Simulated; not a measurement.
The gradient vanishes at this geometry of C3H6Si (point group Cs).

```xyz
10

Si     1.4117     0.3219    -0.2543
C     -0.3723    -0.2363    -0.4711
C     -1.5184     0.3676     0.3369
C     -1.1832    -0.8355     0.6756
H      1.7461     1.4504    -1.1837
H      1.6222     0.7819     1.1555
H      2.3708    -0.7941    -0.5444
H     -0.6197    -0.5908    -1.4854
H     -2.1404     1.2451     0.4695
H     -1.3166    -1.7100     1.3014
```
Charge 0, spin multiplicity 1.

Q: Minimum or saddle, according to PBE/def2-TZVP, restricted?

A: Minimum. Harmonic wavenumbers (cm⁻¹): 83, 227, 248, 550, 564, 618, 734, 750, 805, 879, 904, 911, 919, 971, 1015, 1107, 1268, 1693, 2142, 2145, 2158, 2946, 3184, 3229. Another start of this set ends 17.0 kcal/mol lower at this level (bonds 2 C–C, 5 C–H, 1 C–Si, 1 H–Si; Cs).
